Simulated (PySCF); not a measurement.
**Trend along the sixth-period p block: MSi anions**

r²SCAN with double-zeta basis sets in PySCF, for the lowest determinant that a PBE0 search found; no spin–orbit coupling. De refers to high-spin ground-configuration atoms (the charge goes to the atom of lower measured ionisation energy or higher electron affinity, which is not always the lowest computed limit). A positive dipole points towards Si; it is taken about the centre of mass and depends on that origin.

| M | basis | charged atom | state (unpaired electrons) | Re (Å) | ωe (cm⁻¹) | De (eV) | μ (D) |
| --- | --- | --- | --- | --- | --- | --- | --- |
| Tl | def2-SVPD | Si− | triplet (π ↑↑) | 2.666 | 257 | n/a | -5.16 |
| Pb | def2-SVPD | Si− | doublet (π ↑) | 2.502 | 350 | n/a | -4.94 |
| At | def2-SVPD | At− | triplet (π ↑↑) | 2.792 | 217 | n/a | -5.42 |

The shortest bond is that of SiPb⁻ (2.502 Å), the longest that of SiAt⁻ (2.792 Å).

De is n/a where a free atom or ion gave no sound limit at this level.

The state changes along the series, so neighbouring rows are not always alike in their bonding.

Spin–orbit coupling is left out, which matters for elements this heavy, above all for dissociation energies. The highest Kohn–Sham level is positive in some of these anions. Much of that is self-interaction error, but it also means that the finite basis helps to hold the extra electron. States were picked by a PBE0 search and need not be the measured ground states.
